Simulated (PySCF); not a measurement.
C₄H₃NO, SMILES C1=C(OC1)C#N.

Geometry: B3LYP-D3(BJ)/def2-SVP. The structure was generated by enumeration, and PubChem lists no compound with its InChIKey, so it may never have been made.

All values below come from TDDFT-PBE/def2-SVPD (PySCF).

Vertical excitations. Gas-phase values at a fixed geometry. State labels are in the subgroup Cs.

```csv
state,symmetry,energy (eV),λ (nm),f,main pairs
S1,A",4.89,254,0.001,HOMO→LUMO+1 100 %
S2,A',4.89,253,0.101,HOMO→LUMO 93 %
S3,A",6.27,198,0.003,HOMO→LUMO+2 99 %
S4,A",6.32,196,0.000,HOMO−2→LUMO 95 %
S5,A',6.41,193,0.194,HOMO−1→LUMO 83 %
S6,A",6.63,187,0.007,"HOMO−3→LUMO 82 %, HOMO−4→LUMO 15 %"
S7,A",6.73,184,0.000,HOMO→LUMO+3 87 %
S8,A",6.77,183,0.002,"HOMO−4→LUMO 74 %, HOMO−3→LUMO 14 %"
S9,A",6.90,180,0.000,HOMO−1→LUMO+1 95 %
S10,A",7.12,174,0.009,HOMO→LUMO+4 99 %
T1,A',3.10,400,0,HOMO→LUMO 99 %
T2,A",4.66,266,0,HOMO→LUMO+1 99 %
T3,A',5.32,233,0,HOMO−1→LUMO 94 %
T4,A",5.91,210,0,HOMO−2→LUMO 84 %
```
Triplets are in the Tamm–Dancoff approximation, which puts them higher than full response would, so one can lie above its singlet here.
